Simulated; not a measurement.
Species: Bk2+. Configuration: [Rn] 5f(up 6.5, down 2.5) (fractional occupations, a model configuration).

Calculated with a radial shooting solver on a logarithmic mesh with Libxc functionals: non-relativistic Kohn-Sham, PBE, spin-polarised, spherical densities, point nucleus; relativity is left out, which matters for an element this heavy.

Energy parts (eV):
total: -791962.58
kinetic: 791811.62
electron-nucleus: -1878032.09
Hartree: 307180.73
exchange-correlation: -12922.84

Orbitals (lengths in bohr, moments of r in powers of bohr; r(90%) holds 90 % of the orbital's charge):
\begin{tabular}{lrrrr}
orbital & occ. & eigenvalue (eV) & r(90%) & <r^4> \\ \hline
1s down & 1 & -112143.5 & 0.0277 & 2.647e-07 \\
1s up & 1 & -112143.5 & 0.0277 & 2.647e-07 \\
2s up & 1 & -19667.69 & 0.0996 & 0.00004106 \\
2s down & 1 & -19667.64 & 0.0996 & 0.00004106 \\
2p up & 3 & -19063.86 & 0.0884 & 0.00002537 \\
2p down & 3 & -19063.83 & 0.0884 & 0.00002537 \\
3s up & 1 & -5048.555 & 0.235 & 0.001299 \\
3s down & 1 & -5047.859 & 0.235 & 0.001299 \\
3p up & 3 & -4749.675 & 0.227 & 0.001120 \\
3p down & 3 & -4749.036 & 0.227 & 0.001120 \\
3d up & 5 & -4191.232 & 0.203 & 0.0007067 \\
3d down & 5 & -4190.763 & 0.203 & 0.0007066 \\
4s up & 1 & -1314.274 & 0.485 & 0.02414 \\
4s down & 1 & -1314.019 & 0.485 & 0.02412 \\
4p up & 3 & -1173.659 & 0.488 & 0.02454 \\
4p down & 3 & -1173.386 & 0.488 & 0.02452 \\
4d up & 5 & -910.7752 & 0.491 & 0.02477 \\
4d down & 5 & -910.4428 & 0.491 & 0.02474 \\
4f up & 7 & -544.4269 & 0.485 & 0.02340 \\
4f down & 7 & -543.8935 & 0.485 & 0.02335 \\
5s up & 1 & -295.1395 & 0.977 & 0.4046 \\
5s down & 1 & -292.8743 & 0.976 & 0.4026 \\
5p up & 3 & -238.8867 & 1.02 & 0.4822 \\
5p down & 3 & -236.5293 & 1.02 & 0.4798 \\
5d up & 5 & -139.5819 & 1.15 & 0.7580 \\
5d down & 5 & -137.0589 & 1.15 & 0.7569 \\
6s up & 1 & -50.4536 & 2.24 & 11.03 \\
6s down & 1 & -48.9010 & 2.27 & 11.56 \\
6p up & 3 & -35.0764 & 2.56 & 18.63 \\
6p down & 3 & -33.8687 & 2.60 & 19.82 \\
5f up & 6.5 & -24.8349 & 1.76 & 4.493 \\
5f down & 2.5 & -22.4278 & 1.80 & 5.099 \\
\end{tabular}

The highest occupied level is 5f down at -22.428 eV. Summed over all electrons, <r^2> = 56.67 bohr^2, which gives a Langevin (diamagnetic) susceptibility term of -44.9 x 10^-6 cm^3/mol.

Timing: the run behind this took 0.35 s of wall time on one thread (processor not recorded).
